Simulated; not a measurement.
The nitrogen ion N4+, 3 electrons, occupied as [He] 2s1 (the NIST ground configuration). All-electron calculation, Dirac Kohn-Sham, PBEsol, spin-unpolarised, spherical densities, finite nucleus; Fermi nuclear charge, rms radius 2.5582 fm. Program: a radial shooting solver on a logarithmic mesh with Libxc functionals.

Unscreened Slater integrals over Kohn-Sham orbitals (cm^-1). Large and small components are both included.

| integral | value |
|---|---|
| F0(2s1/2,2s1/2) | 187680 |
| F0(2s1/2,1s1/2) | 262410 |
| G0(2s1/2,1s1/2) | 23527 |
| F0(1s1/2,1s1/2) | 904390 |

Run time: the run behind this needed 0.04 s of wall time on one thread (processor not recorded).
